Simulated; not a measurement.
All-electron atom: Eu4+ in [Xe] 4f5.

All-electron calculation, non-relativistic Kohn-Sham, PBEsol, spin-polarised, spherical densities, point nucleus; open shells are filled with parallel spins first (spin-orbit coupling, left out, can overturn this in heavy ions); relativity is left out, which matters for an element this heavy. Program: a radial shooting solver on a logarithmic mesh with Libxc functionals.

Energy parts (eV):
total: -283532.21
kinetic: 283440.38
electron-nucleus: -669796.02
Hartree: 109021.35
exchange-correlation: -6197.92

Orbitals (lengths in bohr, moments of r in powers of bohr):
orbital	occ.	eigenvalue (eV)	<1/r>
1s up	1	-45581.30	62.44
1s down	1	-45581.30	62.44
2s up	1	-7273.608	14.50
2s down	1	-7273.524	14.50
2p up	3	-6916.880	14.52
2p down	3	-6916.832	14.52
3s up	1	-1638.285	5.450
3s down	1	-1635.784	5.456
3p up	3	-1480.095	5.390
3p down	3	-1477.810	5.395
3d up	5	-1184.977	5.287
3d down	5	-1183.313	5.292
4s up	1	-363.5467	2.333
4s down	1	-358.8372	2.331
4p up	3	-302.0571	2.241
4p down	3	-297.3693	2.239
4d up	5	-192.5888	2.042
4d down	5	-187.9541	2.038
4f up	5	-59.3243	1.600
4f down	0	-55.0354	1.579
5s up	1	-83.6240	0.9518
5s down	1	-81.7399	0.9370
5p up	3	-65.6423	0.8621
5p down	3	-64.1396	0.8467

The highest occupied level is 4f up at -59.324 eV. The spin density at the nucleus is 0.084 e/bohr^3 (1s 0.003, 2s -0.322, 3s -3.745, 4s 0.956, 5s 3.192).

Time and hardware: the calculation behind this needed 0.27 s (wall time) on one thread (processor not recorded).
